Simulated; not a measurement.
`[OH][Sn]([OH])([Br])[Br]` + H₂ → `[OH][SnH]([Br])[Br]` + H₂O at 700 K and 1 bar (hydrogenolysis of the Sn–O bond).

Gas-phase electronic energies from the program, PBE0-D4/def2-TZVP geometries. CCSD(T)/CBS adds triple-zeta CCSD(T) − MP2 to the extrapolated MP2 energy (def2 sets, frozen cores). This one scheme is used for every species. def2 core potentials past Kr. For Br, Sn outer-core shells are correlated without core-valence functions, which leaves a few kJ/mol of doubt a bond. Scalar relativity is left out up to krypton. Each species was taken in one conformer, which may not be the lowest.

```csv
species,CCSD(T)/CBS energy (Eh),H − E (kJ/mol),S (J/(mol·K))
`[OH][Sn]([OH])([Br])[Br]`,-5512.35876,150.6,524.2
H₂,-1.17544,46.8,155.3
`[OH][SnH]([Br])[Br]`,-5437.15470,121.1,468.8
H₂O,-76.37941,80.5,218.4
```

H − E and S are ideal-gas, rigid-rotor, harmonic terms from PBE0-D4/def2-TZVP, for one conformer and one mirror image of each species. For small species the MP2-based limit differs from directly extrapolated CCSD(T) by up to some mEh (0.8 for H₂); such offsets cancel only in part. 1 Eh = 2625.50 kJ/mol, R = 8.31446 J/(mol·K).

**Question.** By hand: ΔE, ΔH, ΔS and ΔG.

**Answer.** ΔE = (-5437.15470) + (-76.37941) − (-5512.35876) − (-1.17544) = 0.00009 Eh = 0.2 kJ/mol. Δ(H − E) = 121.1 + 80.5 − 150.6 − 46.8 = 4.2, so ΔH = 4.4 kJ/mol. ΔS = 468.8 + 218.4 − 524.2 − 155.3 = 7.7 J/(mol·K). ΔG = 4.4 − 700 × (7.7)/1000 = -1.0 kJ/mol.

**Question.** By hand: the equilibrium constant, and the temperature at which ΔG would vanish if ΔH and ΔS stayed fixed.

**Answer.** log₁₀ K = −ΔG/(RT ln 10) = 0.1. ΔG = 0 at ΔH/ΔS = 571 K, though so small a ΔH makes that figure unsure.

TΔS isn't small against ΔH here. The sign of ΔG lies within the doubt. A doubt of 5 kJ/mol in ΔE shifts log₁₀ K by 0.4 here. Other conformers and mirror images would add mixing entropy, several J/(mol·K) or more a flexible species. These are equilibria of isolated gas molecules and say nothing of rates. Largest T1 diagnostic: 0.011 (customary marks: 0.02 for closed shells, 0.045 for open ones).

Wall times of runs on species here (2 to 7 atoms): PBE0-D4/def2-TZVP relaxation (4 runs), 0.15 s to 2 min each; PBE0-D4/def2-TZVP vibrational analysis (4 runs), 0.15 s to 3.4 min each. They ran on 2 to 4 threads of Arm Neoverse V2 (where recorded). Some hosts were shared with other jobs. The program was a development build.
